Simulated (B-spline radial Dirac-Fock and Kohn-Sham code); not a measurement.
## The free americium atom: differential elastic cross section for positrons at 8.62 keV

These are calculated numbers from a radial atomic solver; the model is relativistic (Dirac) partial waves in the static field of the Dirac-Fock atom, without polarisation or absorption potentials.

```
θ (°)  dσ/dΩ (a₀²/sr)
    0             650
  0.5             585
    1             442
    2             206
    4            55.6
    8            8.34
   12            2.49
   16            1.07
   24           0.319
   32           0.131
   45          0.0464
   60          0.0198
   75          0.0104
   90         0.00630
  105         0.00423
  120         0.00311
  135         0.00248
  150         0.00211
  165         0.00193
  180         0.00187
```

The total elastic cross section is 4.45 a₀², the first transport cross section 0.120 a₀² and the second, weighted with (3/2) sin²θ, 0.251 a₀². The mean deflection is ⟨1 − cos θ⟩ = 0.0270, and 0.48 % of the collisions scatter beyond 90°.
